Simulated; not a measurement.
Values are calculated unless marked as measured or tabulated.
Coulomb parameter of the 5f shell of the nobelium ion No+ in the model configuration [Rn] 5f13 7s1 7p1, as a second difference U = [E(n + 0.5) + E(n - 0.5) - 2 E(n)] / (0.5)^2 with all orbitals relaxed. "Bare": the charge of the atom changes with n. "Screened": the 7p shell takes up the change at fixed total charge, which measures U(5f,5f) + U(7p,7p) - 2 U(5f,7p). Level of theory: scalar-relativistic Kohn-Sham, PBEsol, spin-unpolarised, spherical densities, point nucleus (a radial shooting solver on a logarithmic mesh with Libxc functionals).

case,configuration,E - E(n) (eV)
start,[Rn] 5f13 7s1 7p1,0.000
bare +0.5,[Rn] 5f13.5 7s1 7p1,-8.787
bare -0.5,[Rn] 5f12.5 7s1 7p1,12.368
screened +0.5,[Rn] 5f13.5 7s1 7p0.5,-6.285
screened -0.5,[Rn] 5f12.5 7s1 7p1.5,7.985

U(bare) = 14.323 eV, U(screened by 7p) = 6.802 eV, against the Slater integral F0(5f,5f) = 24.518 eV with frozen orbitals.

Time and hardware: 5 timed runs behind this took 0.29 to 0.3 s of wall time each (median 0.3 s), on one thread (processor not recorded).
